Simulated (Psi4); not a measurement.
C$_{3}$H$_{11}$AlO$_{2}$, singlet, at a GFN2-xTB geometry (such geometries of metal compounds can be far from the true shape); Psi4 with B3LYP/6-311G**.

Input for Psi4:
```
memory 2 GB

molecule {
0 1
Al    0.18929677    0.12891633    0.63132188
C     1.51896956    1.62291408    0.33700023
H     2.34550211    1.36806480   -0.33176518
H     1.98857536    1.87784542    1.29012695
H     1.09641415    2.56397543   -0.03328872
C     0.85310680   -1.75748340    0.83139826
H     1.16745462   -1.95218718    1.85979187
H     1.72161306   -1.97945927    0.20767708
H     0.10491458   -2.52338644    0.60485674
O    -1.22857664    0.53718078    1.38769158
H    -1.97428675    0.74894169    1.92686615
C    -1.08459475   -0.71292550   -2.15683153
O    -0.35928814    0.10924956   -1.26602412
H    -2.02300749   -0.24108237   -2.45731652
H    -1.30335105   -1.63018328   -1.61636456
H    -0.48978341   -0.94867374   -3.04285665
H    -0.11687441    0.95375906   -1.65765320
}

set {
  basis 6-311g**
}

energy('b3lyp')
print_variables()
```

It wrote (shortened):

```
   => Loading Basis Set <=

    Name: 6-311G**
    Role: ORBITAL
    Keyword: BASIS

         ---------------------------------------------------------
                                   SCF
               by Justin Turney, Rob Parrish, Andy Simmonett
                          and Daniel G. A. Smith
                              RKS Reference
         ---------------------------------------------------------

  ==> Geometry <==

    Molecular point group: c1
    Full point group: C1

    Geometry (in Angstrom), charge = 0, multiplicity = 1:

       Center              X                  Y                   Z               Mass
    ------------   -----------------  -----------------  -----------------  -----------------
         AL           0.211017041486     0.111266983387     0.595081679826    26.981538530000
         C            1.540689831486     1.605264733387     0.300760029826    12.000000000000
         H            2.367222381486     1.350415453387    -0.368005380174     1.007825032230
         H            2.010295631486     1.860196073387     1.253886749826     1.007825032230
         H            1.118134421486     2.546326083387    -0.069528920174     1.007825032230
         C            0.874827071486    -1.775132746613     0.795158059826    12.000000000000
         H            1.189174891486    -1.969836526613     1.823551669826     1.007825032230
         H            1.743333331486    -1.997108616613     0.171436879826     1.007825032230
         H            0.126634851486    -2.541035786613     0.568616539826     1.007825032230
         O           -1.206856368514     0.519531433387     1.351451379826    15.994914619570
         H           -1.952566478514     0.731292343387     1.890625949826     1.007825032230
         C           -1.062874478514    -0.730574846613    -2.193071730174    12.000000000000
         O           -0.337567868514     0.091600213387    -1.302264320174    15.994914619570
         H           -2.001287218514    -0.258731716613    -2.493556720174     1.007825032230
         H           -1.281630778514    -1.647832626613    -1.652604760174     1.007825032230
         H           -0.468063138514    -0.966323086613    -3.079096850174     1.007825032230
         H           -0.095154138514     0.936109713387    -1.693893400174     1.007825032230

  Running in c1 symmetry.

  Rotational constants: A =      0.08930  B =      0.06171  C =      0.05774 [cm^-1]
[...]
   @DF-RKS iter   4:  -513.99597795546015   -5.33438e-02   8.58913e-04 DIIS/ADIIS
   @DF-RKS iter   5:  -514.00616284053388   -1.01849e-02   1.18929e-04 DIIS/ADIIS
   @DF-RKS iter   6:  -514.00632584088532   -1.63000e-04   6.16562e-05 DIIS
   @DF-RKS iter   7:  -514.00637129558049   -4.54547e-05   1.24171e-05 DIIS
   @DF-RKS iter   8:  -514.00637273591576   -1.44034e-06   4.96473e-06 DIIS
   @DF-RKS iter   9:  -514.00637305450380   -3.18588e-07   7.38393e-07 DIIS
  Energy and wave function converged.

  ==> Post-Iterations <==

   Electrons on quadrature grid:
      Ntotal   =   57.9999472152 ; deviation = -5.278e-05

    Orbital Energies [Eh]
    ---------------------

    Doubly Occupied:

[...]
    Virtual:

[...]
    Final Occupation by Irrep:
              A
    DOCC [    29 ]
    NA   [    29 ]
    NB   [    29 ]

  @DF-RKS Final Energy:  -514.00637305450380

   => Energetics <=

    Nuclear Repulsion Energy =            316.2422161014191033
    One-Electron Energy =               -1335.6362273912375258
    Two-Electron Energy =                 551.0079559314552853
    DFT Exchange-Correlation Energy =     -45.6203176961406385
    Empirical Dispersion Energy =           0.0000000000000000
    VV10 Nonlocal Energy =                  0.0000000000000000
    Total Energy =                       -514.0063730545037970

Computation Completed

Properties will be evaluated at   0.000000,   0.000000,   0.000000 [a0]

Properties computed using the SCF density matrix

 Multipole Moments:

 ------------------------------------------------------------------------------------
     Multipole            Electronic (a.u.)      Nuclear  (a.u.)        Total (a.u.)
 ------------------------------------------------------------------------------------

 L = 1.  Multiply by 2.5417464519 to convert [e a0] to [Debye]
 Dipole X            :         -3.3397697            2.3806315           -0.9591382
 Dipole Y            :          2.0206977           -1.9344406            0.0862571
 Dipole Z            :          2.4319045           -3.9720754           -1.5401708
 Magnitude           :                                                    1.8164560

 ------------------------------------------------------------------------------------

  Variable Map:
  ----------------------------------------------------------------------------
[...]
  Array Variable Map:
  ----------------------------------------------------------------------------
[...]
[...]
```
